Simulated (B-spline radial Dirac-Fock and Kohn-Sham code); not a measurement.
Method: relaxed Dirac-Fock hole states (ΔSCF) with Breit and QED corrections and a finite nucleus. Computed with an atomic code on a B-spline grid. Free neutral atoms.

Q: Order these X-ray lines by photon energy, lowest first.
A. Pa Lα2
B. Bi Lβ4
C. Lr Lβ7
D. Po Lα1
E. Np Lβ5
F. Es Lα2

A: D (11129.1 eV), B (12691.9 eV), A (13120.1 eV), F (15763.8 eV), E (17505.6 eV), C (21838.0 eV).
